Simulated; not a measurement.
Cartesian coordinates in Å:
```
O -1.290 3.634 -0.598
C -0.784 2.652 -0.239
N -0.261 1.633 0.133
Zr 0.626 -0.072 0.769
F 2.506 0.116 0.674
F 0.125 -0.418 2.560
N 0.035 -1.607 -0.411
C -0.311 -2.526 -1.108
O -0.646 -3.411 -1.781
```

Total charge 0; spin multiplicity 1. Zr: def2 effective core potential.

Problem. List the CAM-B3LYP/def2-TZVPP orbital energies in eV. (Estimate.)

Solution. The program gave: Occupied: -673.84, -673.84, -524.35, -524.35, -392.32, -392.32, -283.22, -283.22, -62.41, -39.56, -39.16, -38.69, -33.56, -33.09, -33.08, -33.08, -27.88, -27.82, -16.88, -16.80, -15.79, -15.70, -15.33, -15.33, -15.31, -15.22, -14.92, -14.83, -14.38, -14.31, -14.05, -13.82, -11.08, -10.78, -10.71, -10.48. Lowest empty: -1.15, -0.94, -0.15, 0.03, 0.04, 0.45, 1.04, 1.15.
